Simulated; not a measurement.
`[F][Mg-]1[O]C=CC=[O+]1` + H₂ → `[F][MgH]` + `O=C/C=C\O`  (hydrogenolysis of a Mg–O bond)

Isolated molecules relaxed with PBE0-D4/def2-TZVP; ΔE leaves out vibrations. CBS: MP2 limit from def2 TZ/QZ plus the TZ coupled-cluster correction, frozen cores. This one scheme is used for every species. DFT in def2-TZVPP. B3LYP here is the variant with VWN-RPA as its local correlation; programs differ in this. For Mg outer-core shells are correlated without core-valence functions, which leaves a few kJ/mol of doubt a bond. One conformer a species, not always the lowest.

```tsv
level	ΔE (kJ/mol)	difference from CCSD(T)/CBS
revPBE-D4	226.7	-22.0
BLYP-D4	235.4	-13.3
PBE0-D4	231.3	-17.4
r2SCAN0-D4	247.1	-1.6
BHLYP-D4	251.4	2.7
PBE-QIDH	239.2	-9.5
BLYP	226.2	-22.5
B3LYP	233.9	-14.8
BHLYP	244.5	-4.2
CAM-B3LYP	234.7	-14.0
LC-ωPBE	231.0	-17.7
CCSD(T)/def2-SVP	252.8	4.1
HF/def2-TZVPP	252.1	3.4
CCSD/def2-TZVPP	240.0	-8.7
CCSD(T)/def2-TZVPP	238.2	-10.5
MP2/def2-QZVPP	252.7	4.0
CCSD(T)/CBS	248.7	0
```

Largest T1 diagnostic among the species: 0.018.

In def2-TZVPP, CCSD(T) changes the Hartree–Fock value by −14.0 kJ/mol (the triples alone add −1.8 kJ/mol) and MP2 changes it by −6.7 kJ/mol. From BLYP to BHLYP (50 % exact exchange), in def2-TZVPP and without D4, ΔE moves by +18.4 kJ/mol. Leaving LDA and LC-ωPBE aside and taking each functional with its dispersion term where it has one, the values, not all of them listed here, spread over 28.8 kJ/mol, from PBE-D4 to BHLYP-D4. LDA lies −8.8 kJ/mol from PBE without D4.

CCSD(T)/CBS has its own doubt, a few kJ/mol and more with outer-core shells, so smaller differences from it don't rank the levels.

Wall times of runs on species here (2 to 10 atoms): revPBE-D4/def2-TZVPP single point (4 runs), 0.1 to 2.8 s each on 2 to 4 threads; PBE-D4/def2-TZVPP single point (4 runs), 0.1 to 3.3 s each on 2 to 4 threads; CCSD(T)/def2-QZVPP single point (2 runs), 0.15 to 6.5 s each on 2 threads; PBE0-D4/def2-TZVP vibrational analysis (4 runs), 0.15 s to 3.1 min each on 2 to 4 threads. The processor was Arm Neoverse V2 (where recorded). Some hosts were shared, and the program was a development build.
